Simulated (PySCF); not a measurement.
**Bonding in (I2B-mu-SH)2**

Species: (I2B-mu-SH)2.
Structure used (PBE0-D3(BJ)/def2-SVP), in Å, numbered top down from 1:
```xyz
10
B2H2I4S2 angstrom
B     -0.8832    0.6998    0.6770
I     -2.3175   -0.3005    1.9962
I     -1.0221    2.8817    0.5554
S      0.9781    0.1598    1.0926
B      0.9008   -0.7185   -0.6819
I      2.3690    0.1926   -2.0278
I      0.9578   -2.9006   -0.4994
S     -0.9399   -0.1325   -1.1196
H      0.7018   -0.9226    1.8594
H     -0.6200    0.9642   -1.8476
```

Bond orders from the PBE0/pcSseg-1 (def2-TZVP on I) density (PySCF). The structure is a single PBE0-D3(BJ)/def2-SVP conformer in the gas phase; no vibrational or solvent corrections. Atoms past krypton carry effective core potentials; spin–orbit coupling is left out.

Set the Mayer orders of the bonds beside their lengths.

| bond | length (Å) | Mayer order |
| --- | --- | --- |
| B1–I2 | 2.190 | 1.077 |
| B1–I3 | 2.190 | 1.076 |
| B1–S4 | 1.982 | 0.783 |
| B1–S8 | 1.981 | 0.787 |
| S4–B5 | 1.981 | 0.783 |
| S4–H9 | 1.355 | 0.889 |
| B5–I6 | 2.190 | 1.075 |
| B5–I7 | 2.190 | 1.078 |
| B5–S8 | 1.981 | 0.787 |
| S8–H10 | 1.355 | 0.886 |

Sum the orders of all bonds at each heavy atom with more than one neighbour.

B1 3.723, S4 2.455, B5 3.723, S8 2.460. Orders between atoms that aren't bonded are not in these sums.

For a closed shell the Mayer order of atoms A and B is Σ (PS)μν (PS)νμ over the basis functions μ on A and ν on B, with P the density and S the overlap matrix.

The PBE0/pcSseg-1 I:def2-TZVP NMR shielding run behind this (10 atoms in its input) took 1.7 min (wall time) on one thread of Arm Neoverse V1, with a peak memory of 1.6 GiB. The host was shared with other jobs, which can slow a run.
